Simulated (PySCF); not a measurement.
Constitutional and geometric isomers with formula CH8Si3. Isolated molecules, 0 K electronic values unless said otherwise. One relaxed conformer stands for each flexible species; it need not be the lowest. Strings in code marks are SMILES.

A: `[SiH3]/C=[SiH]\[SiH3]`
B: `[SiH2]=C([SiH3])[SiH3]`
C: `[SiH2]1[SiH2]C[SiH2]1`
D: `[SiH3][Si@@H]1C[SiH2]1`

**Question.** Order them by dipole moment (lowest first) at the level ωB97X-D3(BJ)/def2-TZVP // PBE0-D3(BJ)/def2-TZVP run with PySCF 2.14.0.

**Answer.** D (0.36 D), C (0.55 D), A (1.73 D), B (2.35 D)
